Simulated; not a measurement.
Reactions of CH6OSiSn (`[SnH3][SiH]1CO1`).

Calculated with an electronic-structure code (gas phase, PBE0-D4/def2-TZVP geometries, no zero-point term in ΔE). CBS: MP2 limit from def2 TZ/QZ plus the TZ coupled-cluster correction, frozen cores. This one scheme is used for every species, atoms too. Functionals use def2-TZVPP. No spin–orbit coupling; open shells (•) take unrestricted orbitals. Spin–orbit coupling would lower the free atoms: a little for C, O, Si; strongly for Sn. Elements past krypton have def2 core potentials. For Br, Ge, Sn, Te outer-core shells are correlated without core-valence functions, so the limit isn't a true one: a few kJ/mol of doubt a bond, and 10 to 20 or more in all where bonds break to atoms. Scalar relativity is left out up to krypton. One conformer a species, not always the lowest.

| reaction | PBE-D4 (kJ/mol) | HF/CBS(def2) (kJ/mol) | CCSD(T)/CBS(def2) (kJ/mol) |
| --- | --- | --- | --- |
| `[SnH3][SiH]1CO1` + H₂S → `S[SiH]1CO1` + `[SnH4]` | -33 | -48 | -35 |
| `[SnH3][SiH]1CO1` + GeH₄ → `[GeH3][SiH]1CO1` + `[SnH4]` | 10 | 10 | 13 |
| `[SnH3][SiH]1CO1` → C• + 6 H• + O• + Si• + Sn• | 3131 | 2168 | 3113 |
| `[SnH3][SiH]1CO1` + `SS` → `SS[SiH]1CO1` + `[SnH4]` | -37 | -42 | -39 |
| `[SnH3][SiH]1CO1` + H₂Te → `[TeH][SiH]1CO1` + `[SnH4]` | -35 | -43 | -39 |
| `[SnH3][SiH]1CO1` → `O[SiH]1[CH2][SnH2]1` | -91 | -86 | -105 |
| `[SnH3][SiH]1CO1` + `N[SiH3]` → `[SiH3]N[SiH]1CO1` + `[SnH4]` | -39 | -74 | -53 |
| `[SnH3][SiH]1CO1` + HBr → `Br[SiH]1CO1` + `[SnH4]` | -62 | -88 | -69 |

Largest T1 diagnostic: 0.015, for `[SnH3][SiH]1CO1`.

Wall-clock times of runs on species here (2 to 12 atoms): PBE-D4/def2-TZVPP single point (15 runs), 0.2 to 3.1 s each; PBE0-D4/def2-TZVPP single point (15 runs), 0.25 to 4.3 s each; PBE0-D4/def2-TZVP relaxation (15 runs), 0.6 to 49 s each; CCSD(T)/def2-TZVPP single point (15 runs), 0.3 s to 2.6 min each. They ran on 2 to 4 threads of various AMD EPYC, Arm Neoverse and Intel Xeon processors (where recorded). Some hosts were shared, and the program was a development build.
